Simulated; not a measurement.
Relaxation of [MgF2]+ (intended: bonds Mg1–F2, Mg1–F3; every atom displaced at random, sigma 0.30 A). Method: PBE-D3(BJ)/def2-TZVP, unrestricted.

Input:
```yaml
crystal:
  periodic: [false, false, false]
  atoms:
    - { symbol: Mg, position_ang: [0.2275, 0.2965, 0.1087] }
    - { symbol: F, position_ang: [-0.4458, 1.1029, -1.2637] }
    - { symbol: F, position_ang: [0.2183, -1.3994, 1.155] }
basis:
  gaussian: { orbitals: def2-TZVP }
hamiltonian:
  xc: pbe
  dispersion: d3bj
total_charge: 1
magnetization:
  spin_polarized: true
  initial_magnetization: 1
relax:
  f_tol: 0.004
  max_steps: 150
  escape_saddle: false
```

Output:

```
[...]
integrals: 0.02 GiB planned
600 factors; their error is unknown
mean field: 0.23 GiB planned
mean field evaluation 1: about -10846.1585 eV, gradient 7.6e1 eV
mean field evaluation 2: about -10563.0622 eV, gradient 1.6e2 eV
mean field evaluation 4: about -10858.6262 eV, gradient 3.0e1 eV
mean field evaluation 8: about -10858.6261 eV, gradient 3.0e1 eV
mean field evaluation 16: about -10863.2167 eV, gradient 2.6e0 eV
mean field evaluation 32: about -10863.2986 eV, gradient 2.4e-3 eV
mean field evaluation 64: about -10863.2727 eV, gradient 2.0e-2 eV
mean field evaluation 96: about -10863.2073 eV, gradient 1.1e-2 eV
mean field evaluation 128: about -10863.2054 eV, gradient 1.4e0 eV
mean field evaluation 160: about -10863.2394 eV, gradient 2.5e0 eV
mean field evaluation 192: about -10862.7409 eV, gradient 9.7e0 eV
mean field -10863.29860246 eV, -399.2188602322 hartree, gradient 8.2e-6 eV, S^2 0.752762; 15 other end points of the search recorded, 0 dependent functions left out
the calculation of the forces begins
reference -10863.29865779 eV, -399.2188622656 hartree; 15, 14 occupied and 79, 80 virtual orbitals, 600 factors
relax step   1: F+E_penalty+E_count = -10863.31872649 eV  Δ(F+E_penalty+E_count) = +0.000e0 eV  max|allowed force component| = 1.874e0 eV/Å  Δτ_max = 0.0000 Å  (811 SCF iters, accepted)
these checks for a lower state are left out or cut short: starts, cluster_reference, orbital_swaps, neighbouring_geometries, increment
integrals: 0.02 GiB planned
600 factors; their error is unknown
mean field: 0.23 GiB planned
mean field -10863.38560877 eV, -399.2220576550 hartree, gradient 2.3e-6 eV, S^2 0.752781; 0 other end points of the search recorded, 0 dependent functions left out
the calculation of the forces begins
reference -10863.38566428 eV, -399.2220596949 hartree; 15, 14 occupied and 79, 80 virtual orbitals, 600 factors
relax step   2: F+E_penalty+E_count = -10863.40573259 eV  Δ(F+E_penalty+E_count) = -8.701e-2 eV  max|allowed force component| = 1.297e0 eV/Å  Δτ_max = 0.0308 Å  (55 SCF iters, accepted)
these checks for a lower state are left out or cut short: starts, cluster_reference, orbital_swaps, neighbouring_geometries, increment
integrals: 0.02 GiB planned
600 factors; their error is unknown
mean field: 0.22 GiB planned
mean field evaluation 224: about -10863.4874 eV, gradient 4.2e-1 eV
mean field -10863.48876063 eV, -399.2258484161 hartree, gradient 9.5e-6 eV, S^2 0.752787; 0 other end points of the search recorded, 0 dependent functions left out
the calculation of the forces begins
reference -10863.48881331 eV, -399.2258503518 hartree; 15, 14 occupied and 79, 80 virtual orbitals, 600 factors
relax step   3: F+E_penalty+E_count = -10863.50854947 eV  Δ(F+E_penalty+E_count) = -1.028e-1 eV  max|allowed force component| = 2.777e-1 eV/Å  Δτ_max = 0.2000 Å  (54 SCF iters, accepted)
these checks for a lower state are left out or cut short: starts, cluster_reference, orbital_swaps, neighbouring_geometries, increment
integrals: 0.02 GiB planned
600 factors; their error is unknown
mean field: 0.23 GiB planned
mean field -10863.50237311 eV, -399.2263486654 hartree, gradient 2.0e-6 eV, S^2 0.752708; 0 other end points of the search recorded, 0 dependent functions left out
the calculation of the forces begins
reference -10863.50242589 eV, -399.2263506049 hartree; 15, 14 occupied and 79, 80 virtual orbitals, 600 factors
relax step   4: F+E_penalty+E_count = -10863.52226238 eV  Δ(F+E_penalty+E_count) = -1.371e-2 eV  max|allowed force component| = 1.488e-1 eV/Å  Δτ_max = 0.1474 Å  (87 SCF iters, accepted)
these checks for a lower state are left out or cut short: starts, cluster_reference, orbital_swaps, neighbouring_geometries, increment
integrals: 0.02 GiB planned
600 factors; their error is unknown
mean field: 0.22 GiB planned
mean field evaluation 256: about -10863.5056 eV, gradient 1.5e-5 eV
mean field -10863.50558242 eV, -399.2264666055 hartree, gradient 7.7e-6 eV, S^2 0.752728; 0 other end points of the search recorded, 0 dependent functions left out
the calculation of the forces begins
reference -10863.50563489 eV, -399.2264685337 hartree; 15, 14 occupied and 79, 80 virtual orbitals, 600 factors
relax step   5: F+E_penalty+E_count = -10863.52541110 eV  Δ(F+E_penalty+E_count) = -3.149e-3 eV  max|allowed force component| = 3.182e-3 eV/Å  Δτ_max = 0.0176 Å  (56 SCF iters, accepted)
these checks for a lower state are left out or cut short: starts, cluster_reference, orbital_swaps, neighbouring_geometries, increment
integrals: 0.02 GiB planned
600 factors; their error is unknown
mean field: 0.22 GiB planned
mean field -10863.50560647 eV, -399.2264674892 hartree, gradient 2.7e-6 eV, S^2 0.752728; 0 other end points of the search recorded, 0 dependent functions left out
the calculation of the forces begins
reference -10863.50565894 eV, -399.2264694173 hartree; 15, 14 occupied and 79, 80 virtual orbitals, 600 factors
relax step   6: F+E_penalty+E_count = -10863.52543489 eV  Δ(F+E_penalty+E_count) = -2.379e-5 eV  max|allowed force component| = 2.815e-3 eV/Å  Δτ_max = 0.0069 Å  (79 SCF iters, accepted)
integrals: 0.02 GiB planned
600 factors; their error is unknown
mean field: 0.22 GiB planned
mean field evaluation 288: about -10859.3814 eV, gradient 2.5e1 eV
mean field evaluation 320: about -10863.4801 eV, gradient 9.7e-7 eV
mean field evaluation 352: about -10863.4816 eV, gradient 6.5e-1 eV
mean field evaluation 384: about -10863.5056 eV, gradient 7.8e-3 eV
mean field -10863.50560647 eV, -399.2264674892 hartree, gradient 2.7e-6 eV, S^2 0.752728; 7 other end points of the search recorded, 0 dependent functions left out
the calculation of the forces begins
reference -10863.50565894 eV, -399.2264694173 hartree; 15, 14 occupied and 79, 80 virtual orbitals, 600 factors
Total energy: -10863.52548736 eV, -399.2271980983 hartree
Atom 0 at     0.001855     0.001742     0.001308 Å, force    -0.000816    -0.000185    -0.000939 eV/Å
Atom 1 at    -0.353473     1.303715    -1.269807 Å, force     0.001060    -0.002318     0.002815 eV/Å
Atom 2 at     0.351619    -1.305457     1.268499 Å, force    -0.000244     0.002503    -0.001877 eV/Å
Dipole moment:     0.003353     0.003205     0.002329 e Å
```

Vibrations at the relaxed geometry, end of the output:

```
the calculation of the forces begins
reference -10863.50565035 eV, -399.2264691017 hartree; 15, 14 occupied and 79, 80 virtual orbitals, 600 factors
these checks for a lower state are left out or cut short: stability, starts, cluster_reference, orbital_swaps, neighbouring_geometries, increment
integrals: 0.02 GiB planned
600 factors; their error is unknown
mean field: 0.22 GiB planned
mean field -10863.50559371 eV, -399.2264670203 hartree, gradient 1.8e-6 eV, S^2 0.752729; 0 other end points of the search recorded, 0 dependent functions left out
the calculation of the forces begins
reference -10863.50564617 eV, -399.2264689480 hartree; 15, 14 occupied and 79, 80 virtual orbitals, 600 factors
Total energy: -10863.52548741 eV, -399.2271981003 hartree
Atom 0 at     0.001855     0.001742     0.001308 Å, force    -0.000816    -0.000188    -0.000936 eV/Å
Atom 1 at    -0.353473     1.303715    -1.269807 Å, force     0.001059    -0.002314     0.002811 eV/Å
Atom 2 at     0.351619    -1.305457     1.268499 Å, force    -0.000243     0.002501    -0.001875 eV/Å
Dipole moment:     0.003353     0.003205     0.002329 e Å
Vibrations: 68.72 71.14 443.33 605.20 cm⁻¹, zero-point energy 0.073671 eV
```

Outcome: the intended bonds are there; minimum. Another run at this linear structure gives bending modes that are not degenerate, as happens for one component of a Π or Δ state; one real determinant describes such a state only in part. The multiplicity was held at 2; other spin states were not compared, and one may lie lower. <S²> = 0.75. Bonds are judged by distance (1.2 times the sum of covalent radii, 1.32 for bridging hydrogen, 1.5 where pieces are held stiffly; atoms across a flat four-ring of two O, N, S or halogen bridges, and doubly bridged s-block atoms, are not joined).
